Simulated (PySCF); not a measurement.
**Two-component Hartree-Fock for Mt(68+) (meitnerium, charge +68)**

Start: [Kr] 4d5; 4d3/2 filled at m_j = -3/2, -1/2, +1/2, +3/2; 4d5/2 filled at m_j = +5/2. Calculated with PySCF 2.14 in an uncontracted even-tempered set (15 s from 14 bohr⁻², ratio 2.8; 14 p from 18 bohr⁻², ratio 2.8; 9 d from 18 bohr⁻², ratio 2.8; 3 f from 67 bohr⁻², ratio 3): generalised Hartree-Fock with the X2C-1e Hamiltonian and a Gaussian nucleus; one run each with spin-orbit coupling (SO) switched off, then screened by Boettger's factors.

| spinor shell | electrons | ε, spin-free (eV) | ε, screened SO (eV) | weight of nominal j (screened SO) | rms radius, screened SO (bohr) |
| --- | --- | --- | --- | --- | --- |
| 1s1/2 | 2 | -182941.9 | -182675.1 | 1.000 | 0.0114 |
| 2s1/2 | 2 | -40317.9 | -40225.5 | 1.000 | 0.0467 |
| 2p1/2 | 2 | -32044.8 | -39174.3 | 1.000 | 0.0383 |
| 2p3/2 | 4 | -32044.8 | -29895.3 | 1.000 | 0.0503 |
| 3s1/2 | 2 | -13800.1 | -13765.3 | 1.000 | 0.120 |
| 3p1/2 | 2 | -11535.0 | -13287.8 | 1.000 | 0.112 |
| 3p3/2 | 4 | -11535.0 | -10972.9 | 1.000 | 0.135 |
| 3d3/2 | 4 | -10045.3 | -10285.3 | 1.000 | 0.115 |
| 3d5/2 | 6 | -10045.3 | -9859.4 | 1.000 | 0.121 |
| 4s1/2 | 2 | -6367.5 | -6354.3 | 1.000 | 0.251 |
| 4p1/2 | 2 | -5559.9 | -6159.1 | 1.000 | 0.244 |
| 4p3/2 | 4 | -5559.9 | -5362.2 | 1.000 | 0.278 |
| 4d3/2 | 4 | -4999.0 | -5067.4 | 1.000 | 0.263 |
| 4d5/2 | 1 | -4999.0 | -4921.8 | 1.000 | 0.272 |

```
   quantity     spin-free   screened SO
E (hartree)  -39569.03912  -39875.54618
        M_J           5/2           5/2
       ⟨J²⟩         8.750         8.751
       ⟨L²⟩         0.000         7.765
       ⟨S²⟩         8.750         2.958
```

Each row is a mean over spinors that exchange with the open shell spreads, by up to 24.304 eV (4p3/2).

Breit and QED terms are absent; they matter most for the inner s and p1/2 levels.

Densities and radii are taken from the X2C orbitals without a picture-change correction, which distorts them close to the nucleus.

Without spin-orbit coupling the j labels of p, d and f shells carry no meaning; the spin-free column gives the mean over the occupied spinors of each nl shell.

Run times: of two timed runs behind this, the shorter took 8.4 s of wall time and the longer 19 s, on one thread of Arm Neoverse V1. The hosts were shared, so the times are rough. Work shared with other runs, such as the integrals, isn't counted.
